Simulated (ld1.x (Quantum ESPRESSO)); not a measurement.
**Building the TM semilocal potential for antimony (Sb) (LDA (PZ), scalar-relativistic).**

Input for ld1.x (Quantum ESPRESSO) 7.5:

```
&input
   title='Sb', zed=51., rel=1, dft='PZ', iswitch=3,
   config='[Kr] 4d10 4f-2 5s1.75 5p3.25',
   nld=4, rlderiv=2.45, eminld=-4.0, emaxld=5.0, deld=0.02
 /
 &inputp
   pseudotype=1, tm=.true., lloc=2,
   nlcc=.true., new_core_ps=.true., rcore=0.95,
   file_pseudopw='Sb.pp', file_wfcaegen='ae.wfc', file_wfcncgen='nc.wfc'
 /
4
5S  1  0   1.75   0.00  1.80  1.80  0.0
5P  2  1   3.25   0.00  2.25  2.25  0.0
4F  4  3  -2.00   0.10  2.25  2.25  0.0
4D  3  2  10.00   0.00  1.15  1.15  0.0
 &test
   configts(1)='4d10 5s1.75 5p3.25'
 /
```

Command:

```bash
ld1.x < Sb.in > Sb.out
```

Resulting log (shortened: banner, matrices, multipoles, cross overlaps and the repeated all-electron block are left out):

```
Program LD1 v.7.5
     --------------------------- All-electron run ----------------------------

     Sb
     scalar relativistic calculation

     atomic number is 51.00
     dft =PZ   lsd =0 sic =0 latt =0  beta=0.20 tr2=1.0E-14
     Exchange-correlation= PZ
                           (   1   1   0   0   0   0   0)
     mesh =1243 r(mesh) =  98.80758 a.u. xmin = -7.00 dx = 0.01250
     1 Ry =  13.60569312 eV, c = 137.03599908

     n l     nl                  e(Ry)          e(Ha)          e(eV)
     1 0     1S 1( 2.00)     -2224.8925     -1112.4462    -30271.2041
     2 0     2S 1( 2.00)      -338.6556      -169.3278     -4607.6436
     2 1     2P 1( 6.00)      -304.2102      -152.1051     -4138.9900
     3 0     3S 1( 2.00)       -66.3779       -33.1889      -903.1167
     3 1     3P 1( 6.00)       -55.1486       -27.5743      -750.3348
     4 0     4S 1( 2.00)       -10.9411        -5.4705      -148.8606
     4 1     4P 1( 6.00)        -7.4945        -3.7473      -101.9683
     3 2     3D 1(10.00)       -37.9619       -18.9810      -516.4984
     4 2     4D 1(10.00)        -2.4920        -1.2460       -33.9059
     5 0     5S 1( 1.75)        -0.9772        -0.4886       -13.2960
     5 1     5P 1( 3.25)        -0.3782        -0.1891        -5.1450

     final scf error:  5.3E-15 reached in  36 iterations

     Etot =  -12951.784845 Ry,   -6475.892423 Ha, -176218.009999 eV

     Ekin =   13542.871626 Ry,    6771.435813 Ha,  184260.155352 eV
     Encl =  -31334.365937 Ry,  -15667.182968 Ha, -426325.767139 eV
     Eh   =    5168.823696 Ry,    2584.411848 Ha,   70325.429021 eV
     Exc  =    -329.114231 Ry,    -164.557116 Ha,   -4477.827232 eV

     normalization and overlap integrals

     s(1S/1S) =  1.000000  <r> =   0.0284  <r2> =    0.0011  r(max) =   0.0184
     s(2S/2S) =  1.000000  <r> =   0.1227  <r2> =    0.0178  r(max) =   0.1034
     s(2P/2P) =  1.000000  <r> =   0.1072  <r2> =    0.0140  r(max) =   0.0826
     s(3S/3S) =  1.000000  <r> =   0.3311  <r2> =    0.1253  r(max) =   0.2991
     s(3P/3P) =  1.000000  <r> =   0.3292  <r2> =    0.1257  r(max) =   0.2954
     s(4S/4S) =  1.000000  <r> =   0.7907  <r2> =    0.7075  r(max) =   0.7266
     s(4P/4P) =  1.000000  <r> =   0.8523  <r2> =    0.8301  r(max) =   0.7639
     s(3D/3D) =  1.000000  <r> =   0.3056  <r2> =    0.1108  r(max) =   0.2449
     s(4D/4D) =  1.000000  <r> =   1.0312  <r2> =    1.2577  r(max) =   0.8442
     s(5S/5S) =  1.000000  <r> =   2.2087  <r2> =    5.5577  r(max) =   1.8789
     s(5P/5P) =  1.000000  <r> =   2.8841  <r2> =    9.6818  r(max) =   2.3237

     ------------------------ End of All-electron run ------------------------

     --------------------- Generating NC pseudopotential ---------------------

      Generating local pot.: lloc=2, matching radius rcloc =   1.1500

      Computing core charge for nlcc:

       r > 0.96 : true rho core
      Core charge pseudized with two Bessel functions
      Integrated core pseudo-charge :  12.57

      Wfc   5S  rcut= 1.810  Using Troullier-Martins method

      Wfc   5P  rcut= 2.266  Using Troullier-Martins method

      Wfc   4F  rcut= 2.266  Using Troullier-Martins method

     ------------------- End of pseudopotential generation -------------------

     Computing logarithmic derivative in   2.45824
     Computing logarithmic derivative in   2.45824
     Computing the partial wave expansion
     R is outside the sphere for l=    0 j= 0.00
     R is outside the sphere for l=    1 j= 0.00
       no projector for channel:   2
     R is outside the sphere for l=    3 j= 0.00

     ---------------------- Testing the pseudopotential ----------------------

     Sb
     scalar relativistic calculation

     atomic number is 51.00   valence charge is 15.00
     dft =PZ   lsd =0 sic =0 latt =0  beta=0.20 tr2=1.0E-14
     mesh =1243 r(mesh) =  98.80758 xmin = -7.00 dx = 0.01250

     n l     nl             e AE (Ry)        e PS (Ry)    De AE-PS (Ry)
     3 2     4D   1(10.00)       -2.49204       -2.49207        0.00003
     1 0     5S   1( 1.75)       -0.97724       -0.97724        0.00000
     2 1     5P   1( 3.25)       -0.37815       -0.37815        0.00000

     eps = 2.0E-15  iter = 11

     Etot =  -12951.784845 Ry,   -6475.892423 Ha, -176218.009999 eV
     Etotps =  -190.653187 Ry,     -95.326594 Ha,   -2593.968761 eV

     Ekin =     115.631464 Ry,      57.815732 Ha,    1573.246213 eV
     Encl =    -395.121513 Ry,    -197.560756 Ha,   -5375.902046 eV
     Ehrt =     138.428928 Ry,      69.214464 Ha,    1883.421509 eV
     Ecxc =     -52.998546 Ry,     -26.499273 Ha,    -721.081947 eV
     (Ecc =     -27.443841 Ry,     -13.721921 Ha,    -373.392481 eV)
     Epseu=       3.406479 Ry,       1.703240 Ha,      46.347510 eV

     ---------------------- End of pseudopotential test ----------------------
```

Generation and configuration tests took about 1.7 s on one core of a shared server CPU.

Transferability test of the new file with ld1.x, input:

```
&input
   title='Sb', zed=51., rel=1, dft='PZ', iswitch=2,
   config='[Kr] 4d10 4f-2 5s1.75 5p3.25'
 /
 &test
   file_pseudo='Sb.pp', nconf=10,
   configts(1)='4d10 5s1.75 5p3.25',
   configts(2)='4d10 5s2 5p3',
   configts(3)='4d10 5s2 5p2',
   configts(4)='4d10 5s2 5p1',
   configts(5)='4d10 5s0 5p5',
   configts(6)='4d10 5s2 5p0',
   configts(7)='4d10 5s1 5p3',
   configts(8)='4d9 5s2 5p4',
   configts(9)='4d10 5s1.75 5p3.25', lsdts(9)=1,
   configts(10)='4d10 5s2 5p3', lsdts(10)=1
 /
```

```bash
ld1.x < Sb.test.in > Sb.test.out
```

Pseudopotential blocks of its output, shortened (energy terms left out):

```
     ---------------------- Testing the pseudopotential ----------------------

     n l     nl             e AE (Ry)        e PS (Ry)    De AE-PS (Ry)
     3 2     4D   1(10.00)       -2.49204       -2.49207        0.00003
     1 0     5S   1( 1.75)       -0.97724       -0.97724        0.00000
     2 1     5P   1( 3.25)       -0.37815       -0.37815        0.00000

     eps = 4.5E-15  iter = 24

     Etot =  -12951.784845 Ry,   -6475.892423 Ha, -176218.009999 eV
     Etotps =  -190.653187 Ry,     -95.326594 Ha,   -2593.968757 eV

     ---------------------- End of pseudopotential test ----------------------

          ---------------------- Testing the pseudopotential ----------------------

     n l     nl             e AE (Ry)        e PS (Ry)    De AE-PS (Ry)
     3 2     4D   1(10.00)       -2.46603       -2.46581       -0.00021
     1 0     5S   1( 2.00)       -0.96200       -0.96200       -0.00000
     2 1     5P   1( 3.00)       -0.36739       -0.36744        0.00005

     eps = 5.8E-15  iter = 25

     Etot =  -12951.934048 Ry,   -6475.967024 Ha, -176220.040001 eV
     Etotps =  -190.802395 Ry,     -95.401198 Ha,   -2595.998834 eV
     dEtot_ae =      -0.149202 Ry
     dEtot_ps =      -0.149208 Ry,   Delta E=       0.000006 Ry

     ---------------------- End of pseudopotential test ----------------------

          ---------------------- Testing the pseudopotential ----------------------

     n l     nl             e AE (Ry)        e PS (Ry)    De AE-PS (Ry)
     3 2     4D   1(10.00)       -3.09378       -3.08928       -0.00450
     1 0     5S   1( 2.00)       -1.54031       -1.53988       -0.00042
     2 1     5P   1( 2.00)       -0.89919       -0.89904       -0.00014

     eps = 9.7E-15  iter = 25

     Etot =  -12951.307776 Ry,   -6475.653888 Ha, -176211.519141 eV
     Etotps =  -190.176003 Ry,     -95.088001 Ha,   -2587.476335 eV
     dEtot_ae =       0.477069 Ry
     dEtot_ps =       0.477184 Ry,   Delta E=      -0.000115 Ry

     ---------------------- End of pseudopotential test ----------------------

          ---------------------- Testing the pseudopotential ----------------------

     n l     nl             e AE (Ry)        e PS (Ry)    De AE-PS (Ry)
     3 2     4D   1(10.00)       -3.82080       -3.80965       -0.01115  !
     1 0     5S   1( 2.00)       -2.19172       -2.19086       -0.00086
     2 1     5P   1( 1.00)       -1.50031       -1.50005       -0.00027

     eps = 2.6E-15  iter = 18

     Etot =  -12950.113182 Ry,   -6475.056591 Ha, -176195.265860 eV
     Etotps =  -188.981333 Ry,     -94.490666 Ha,   -2571.222016 eV
     dEtot_ae =       1.671663 Ry
     dEtot_ps =       1.671855 Ry,   Delta E=      -0.000191 Ry

     ---------------------- End of pseudopotential test ----------------------

          ---------------------- Testing the pseudopotential ----------------------

     n l     nl             e AE (Ry)        e PS (Ry)    De AE-PS (Ry)
     3 2     4D   1(10.00)       -2.66410       -2.66646        0.00236
     1 0     5S   1( 0.00)       -1.07588       -1.07600        0.00011
     2 1     5P   1( 5.00)       -0.44785       -0.44751       -0.00034

     eps = 6.5E-15  iter = 13

     Etot =  -12950.710604 Ry,   -6475.355302 Ha, -176203.394208 eV
     Etotps =  -189.578516 Ry,     -94.789258 Ha,   -2579.347109 eV
     dEtot_ae =       1.074241 Ry
     dEtot_ps =       1.074671 Ry,   Delta E=      -0.000430 Ry

     ---------------------- End of pseudopotential test ----------------------

          ---------------------- Testing the pseudopotential ----------------------

     n l     nl             e AE (Ry)        e PS (Ry)    De AE-PS (Ry)
     3 2     4D   1(10.00)       -4.62625       -4.60678       -0.01947  !
     1 0     5S   1( 2.00)       -2.89570       -2.89490       -0.00080
     2 1     5P   1( 0.00)       -2.15062       -2.15084        0.00023

     eps = 5.7E-15  iter = 12

     Etot =  -12948.291508 Ry,   -6474.145754 Ha, -176170.480726 eV
     Etotps =  -187.159303 Ry,     -93.579651 Ha,   -2546.432041 eV
     dEtot_ae =       3.493337 Ry
     dEtot_ps =       3.493884 Ry,   Delta E=      -0.000547 Ry

     ---------------------- End of pseudopotential test ----------------------

          ---------------------- Testing the pseudopotential ----------------------

     n l     nl             e AE (Ry)        e PS (Ry)    De AE-PS (Ry)
     3 2     4D   1(10.00)       -3.19654       -3.19320       -0.00334
     1 0     5S   1( 1.00)       -1.60138       -1.60092       -0.00046
     2 1     5P   1( 3.00)       -0.94626       -0.94585       -0.00041

     eps = 5.7E-15  iter = 20

     Etot =  -12950.659650 Ry,   -6475.329825 Ha, -176202.700941 eV
     Etotps =  -189.528007 Ry,     -94.764004 Ha,   -2578.659902 eV
     dEtot_ae =       1.125195 Ry
     dEtot_ps =       1.125180 Ry,   Delta E=       0.000015 Ry

     ---------------------- End of pseudopotential test ----------------------

          ---------------------- Testing the pseudopotential ----------------------

     n l     nl             e AE (Ry)        e PS (Ry)    De AE-PS (Ry)
     3 2     4D   1( 9.00)       -2.90557       -2.94271        0.03714  !
     1 0     5S   1( 2.00)       -1.09854       -1.09707       -0.00147
     2 1     5P   1( 4.00)       -0.44501       -0.44171       -0.00330

     eps = 6.2E-15  iter = 13

     Etot =  -12949.655271 Ry,   -6474.827636 Ha, -176189.035669 eV
     Etotps =  -188.503606 Ry,     -94.251803 Ha,   -2564.722210 eV
     dEtot_ae =       2.129574 Ry
     dEtot_ps =       2.149581 Ry,   Delta E=      -0.020008 Ry

     ---------------------- End of pseudopotential test ----------------------

          ---------------------- Testing the pseudopotential ----------------------

     n l     nl             e AE (Ry)        e PS (Ry)    De AE-PS (Ry)
     3 2     4D   1( 5.00)       -2.48787       -2.48800        0.00013
     1 0     5S   1( 1.00)       -1.01516       -1.01570        0.00054
     2 1     5P   1( 3.00)       -0.41615       -0.41647        0.00032
     3 2     4D   2( 5.00)       -2.46439       -2.46453        0.00015
     1 0     5S   2( 0.75)       -0.90217       -0.90118       -0.00099
     2 1     5P   2( 0.25)       -0.30550       -0.30484       -0.00066

     eps = 7.2E-15  iter = 23

     Etot =  -12951.865338 Ry,   -6475.932669 Ha, -176219.105163 eV
     Etotps =  -190.734489 Ry,     -95.367244 Ha,   -2595.074923 eV
     dEtot_ae =      -0.080493 Ry
     dEtot_ps =      -0.081302 Ry,   Delta E=       0.000809 Ry

     ---------------------- End of pseudopotential test ----------------------

          ---------------------- Testing the pseudopotential ----------------------

     n l     nl             e AE (Ry)        e PS (Ry)    De AE-PS (Ry)
     3 2     4D   1( 5.00)       -2.45980       -2.45956       -0.00024
     1 0     5S   1( 1.00)       -0.99735       -0.99786        0.00052
     2 1     5P   1( 3.00)       -0.40429       -0.40462        0.00032
     3 2     4D   2( 5.00)       -2.43884       -2.43879       -0.00005
     1 0     5S   2( 1.00)       -0.88786       -0.88686       -0.00101
     2 1     5P   2( 0.00)       -0.29253       -0.29194       -0.00059

     eps = 9.1E-15  iter = 25

     Etot =  -12952.014311 Ry,   -6476.007156 Ha, -176221.132047 eV
     Etotps =  -190.883380 Ry,     -95.441690 Ha,   -2597.100692 eV
     dEtot_ae =      -0.229466 Ry
     dEtot_ps =      -0.230193 Ry,   Delta E=       0.000727 Ry

     ---------------------- End of pseudopotential test ----------------------
```
